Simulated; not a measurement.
CH3ClOSiZn, relaxed with RKS PBE-D4/def2-SVP in the Gaussian-basis code of the program from a rough embedded geometry. The force threshold is 0.03 eV/Å; the program also tests the step.

Total charge 0; spin multiplicity 1. The bonds changed during the relaxation, so this is another structure than the one it started from.

Start:

```xyz
8

Si    0.090    0.323   -1.171
C    -0.139    0.088    0.669
Cl   -0.970   -1.427    0.921
O     1.085   -0.023    1.321
Zn   -0.416   -0.319    3.133
H    -1.258    0.445   -1.798
H     0.760    1.642   -1.358
H     0.847   -0.730   -1.718
```

Problem. By how much does the energy fall, and how many steps does the optimiser take? (An estimate is asked.)

Solution. The program gave: 2.62 eV, in 15 steps, 1 of them rejected.

Problem. Which bonds change most? (Estimate.)

Solution. Computed: C2–O4 from 1.391 to 1.194 Å; C2–Cl3 from 1.747 to 1.851 Å; Si1–H8 from 1.408 to 1.499 Å; Si1–C2 from 1.869 to 1.933 Å.

Problem. Give the relaxed structure. (Estimate.)

Solution. The calculation gave: 
```xyz
8

Si    0.117    0.367   -1.340
C     0.283   -0.219    0.494
Cl   -0.812   -1.687    0.759
O     0.940    0.223    1.388
Zn   -0.741   -0.170    4.010
H    -1.326    0.705   -1.562
H     1.002    1.561   -1.541
H     0.537   -0.780   -2.208
```
